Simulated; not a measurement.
A set of 12 reactions (ligand exchange), with CCSD(T)/CBS values in kJ/mol:

```tsv
reaction	ΔE
`C[SiH](Cl)CF` + H–F → `FC[SiH](F)Cl` + CH₄	-134.6
`OCSC[SiH3]` + `CC(N)N` → `CC(N)N[SiH3]` + `CSCO`	-49.3
`CN(C)[Si]N` + HCl → `N[Si]Cl` + `CNC`	-39.2
`N[SiH3]` + `C[O][AlH][SH]` → `C[O][AlH][S][SiH3]` + NH₃	-20.4
`[CH3][AlH][B](C)F` + HCl → `[CH3][AlH][Cl]` + `CBF`	-220.3
`C[O][Ga]([Cl])[Cl]` + NH₃ → `C[O][Ga]([NH2])[Cl]` + HCl	67.5
`C[O][In]([OH])[OH]` + H₂S → `[OH][In]([OH])[SH]` + CH₃OH	-72.3
`FB[SiH2]Cl` + `CC[NH][GeH3]` → `CC[N]([GeH3])[SiH2]Cl` + `BF`	-110.0
`C[BH][GaH][CH3]` + `C=N` → `C=[N][GaH][CH3]` + `BC`	-46.7
`[SiH3]B[CH2][InH2]` + `C[SeH]` → `C[Se][InH2]` + `CB[SiH3]`	-64.3
`[Li][N](C)C` + HBr → `[Li][Br]` + `CNC`	-216.7
`C[SiH]([AlH2])Cl` + `C=C[SiH2]S` → `C=C[SiH2][S][AlH2]` + `C[SiH2]Cl`	-135.8
```

Calculated with an electronic-structure code (gas phase, PBE0-D4/def2-TZVP geometries, no zero-point term in ΔE). CCSD(T)/CBS is the MP2 limit (def2-TZVPP, def2-QZVPP) plus CCSD(T) − MP2 in def2-TZVPP, frozen cores. This one scheme is used for every species. Functionals use def2-TZVPP. Elements past krypton have def2 core potentials. For Br, Ga, Ge, In, Li, Se outer-core shells are correlated without core-valence functions, which leaves a few kJ/mol of doubt a bond. Scalar relativity is left out up to krypton. One conformer a species, not always the lowest.

Q: Give the mean, mean absolute and largest difference (level minus CCSD(T)/CBS, kJ/mol) for: r2SCAN-D4, PBE0-D4, ωB97X-V, ωB97M-V, B2PLYP, PBE, HF/def2-TZVPP, SCS-MP2/def2-TZVPP, CCSD(T)/def2-TZVPP, HF/def2-QZVPP, MP2/def2-QZVPP, SCS-MP2/def2-QZVPP, HF/CBS(def2), CCSD/CBS(def2). (An estimate is asked.)

A: the program gave:
```csv
level,mean,mean absolute,largest
r2SCAN-D4,-0.9,4.2,10.6
PBE0-D4,2.0,6.4,13.7
ωB97X-V,-0.8,4.1,-14.2
ωB97M-V,-1.5,3.2,-6.1
B2PLYP,-2.1,6.4,-16.3
PBE,6.2,9.6,31.2
HF/def2-TZVPP,-13.0,19.3,-57.8
SCS-MP2/def2-TZVPP,-2.4,4.9,-9.4
CCSD(T)/def2-TZVPP,1.5,2.2,6.7
HF/def2-QZVPP,-13.0,19.2,-56.8
MP2/def2-QZVPP,-3.2,5.0,-12.7
SCS-MP2/def2-QZVPP,-3.3,4.5,-9.2
HF/CBS(def2),-13.0,19.2,-56.6
CCSD/CBS(def2),-1.6,2.7,-8.5
```

The largest T1 diagnostic in the set is 0.017, for `C[O][In]([OH])[OH]` (customary mark 0.02).

CCSD(T)/CBS is a level of theory with its own doubt, and the functionals carry their triple-zeta basis error, so these figures describe this set and don't rank the functionals.

Wall times of runs on species here (2 to 16 atoms): PBE0-D4/def2-TZVPP single point (44 runs), 0.15 to 14 s each on 2 to 4 threads, plus one NVIDIA H100 GPU for one of the runs; wB97X-V/def2-TZVPP single point (44 runs), 0.4 to 29 s each on 2 to 4 threads, plus one NVIDIA H100 GPU for one of the runs; PBE0-D4/def2-TZVP relaxation (44 runs), 0.6 s to 6.5 min each on 2 to 4 threads, plus one NVIDIA H100 GPU for 4 of the runs; PBE0-D4/def2-TZVP vibrational analysis (34 runs), 1.2 s to 7.5 min each on 2 to 4 threads, plus one NVIDIA H100 GPU for 2 of the runs. They ran on various AMD EPYC, Arm Neoverse and Intel Xeon processors (where recorded). Some hosts and some GPUs were shared, so the times are rough. The program was a development build.
